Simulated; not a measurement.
Species: AuCl, charge 0, singlet. AuCl (SMILES [Cl][Au]).
B3LYP-D3(BJ)/def2-TZVP minimum from the program:
```
Au
Cl 1 2.2539
```
Charge 0, spin multiplicity 1.

Total energies in def2-TZVPP, 18 correlated electrons, 9 frozen orbitals. UHF or UKS for unpaired electrons; spin-orbit terms are left out. Cores are frozen in correlated methods (noble-gas shells, and filled d and f shells in the p block). Past Kr the def2 sets carry scalar-relativistic core potentials. The T1 diagnostic of AuCl ([Cl][Au], singlet) is 0.025 in this set.

```tsv
method	program	energy (Eh)	minus CCSDT(Q) (mEh)
HF	unnamed code	-594.32728	579.57
MP2	unnamed code	-594.89715	9.70
CCSD	unnamed code	-594.88241	24.44
CCSD(T)	unnamed code	-594.90656	0.30
CCSDT(Q)	unnamed code	-594.90686	0.00
```

Rough core times of the program's runs on a shared machine: CCSD(T) under 20 s, CCSDT(Q) 10 min.
